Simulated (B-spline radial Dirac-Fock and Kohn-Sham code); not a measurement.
**Magnetic form factor of the 5f shell of Lr³⁺**

System: Lr³⁺, [Rn] 5f13 7s1 (an excited configuration).

Method: Dirac-Fock densities. Computed with a radial finite-basis atomic code. ⟨j_K⟩ is the integral of the 5f radial density with the spherical Bessel function j_K(4πsr), s = sin θ/λ.

```csv
s (Å⁻¹),⟨j0⟩,⟨j2⟩,⟨j4⟩,⟨j6⟩
0,1.0000,0.0000,0.0000,0.0000
0.1,0.9247,0.0296,0.0004,0.0000
0.12,0.8936,0.0414,0.0008,0.0000
0.15,0.8393,0.0616,0.0019,0.0000
0.18,0.7778,0.0836,0.0037,0.0001
0.21,0.7113,0.1063,0.0064,0.0003
0.26,0.5953,0.1428,0.0130,0.0009
0.32,0.4580,0.1796,0.0243,0.0024
0.39,0.3141,0.2079,0.0411,0.0058
0.47,0.1822,0.2193,0.0622,0.0119
0.57,0.0699,0.2070,0.0861,0.0225
0.69,0.0000,0.1682,0.1053,0.0373
0.84,-0.0228,0.1087,0.1115,0.0544
1.03,-0.0074,0.0464,0.0969,0.0675
1.25,0.0177,0.0071,0.0660,0.0685
1.52,0.0301,-0.0047,0.0305,0.0553
```

Radial moments of the shell: ⟨r²⟩ = 1.067, ⟨r⁴⟩ = 2.144, ⟨r⁶⟩ = 7.651 in powers of bohr.
